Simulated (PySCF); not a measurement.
Magnetic susceptibility: `CC#[N]->[Be]([Br])([Br])<-[N]#CC`, C4H6BeBr2N2

Cartesian coordinates in Å; atom numbers follow the order of the lines, from 1:
```xyz
15

Be    0.407   -0.035    0.919
Br   -1.014   -0.566    2.366
Br    2.450    0.411    1.014
N    -0.312    1.351    0.110
C    -0.666    2.441    0.104
C    -1.107    3.791    0.115
H    -0.320    4.418    0.537
H    -2.004    3.871    0.731
H    -1.328    4.119   -0.901
N     0.302   -1.322   -0.280
C     0.489   -2.409   -0.591
C     0.728   -3.759   -0.963
H     1.735   -4.039   -0.651
H     0.638   -3.869   -2.043
H     0.002   -4.403   -0.467
```

Method: PySCF, GIAO KT1/def2-SVP magnetisability, rotational g tensor and spin-rotation constants, non-relativistic, gas phase. Geometry: GFN2-xTB.

The calculation is non-relativistic, which matters for the atoms heavier than Zn.

**Question.** What are the magnetisability and the molar susceptibility?

**Answer.** Isotropic -2078 × 10⁻³⁰ J/T², or -125.2 × 10⁻⁶ cm³/mol; principal values -2250, -1998, -1986 × 10⁻³⁰ J/T², anisotropy 258 × 10⁻³⁰ J/T² (root of half the summed squared differences of the principal values). The susceptibility is in cgs units.

**Question.** Split it along the inertial axes a, b, c into diamagnetic and paramagnetic parts about the centre of mass, with the quadrupole moment.

**Answer.** 
```csv
axis,χ (10⁻⁶ cm³/mol),diamagnetic (10⁻⁶ cm³/mol),paramagnetic (10⁻⁶ cm³/mol),summed x² of all electrons (Å²),quadrupole Θ (D Å)
a,-135.5,-1797.6,1662.1,403.2,+52.39
b,-120.2,-2318.0,2197.7,280.5,-38.18
c,-119.8,-2900.7,2780.9,143.2,-14.21
```
Anisotropies 2χaa − χbb − χcc = -30.9 and 2χbb − χaa − χcc = +14.8 × 10⁻⁶ cm³/mol. Θ is traceless in Buckingham's convention.

**Question.** And the rotational g tensor?

**Answer.** 
```
axis  rotational constant (GHz)        g  nuclear part  electronic part
   a                     0.6069  -0.0020        0.4719          -0.4739
   b                     0.5415  +0.0079        0.5670          -0.5591
   c                     0.3972  +0.0031        0.5220          -0.5189
```
Asymmetric top; isotopes 9Be, 79Br, 12C, 1H, 14N; no vibrational averaging.

Run time: the PySCF run behind this (15 atoms in its input) took 83 s of wall time on one thread of Arm Neoverse N1, with a peak memory of 0.76 GiB. The host was shared with other jobs, which can slow a run.
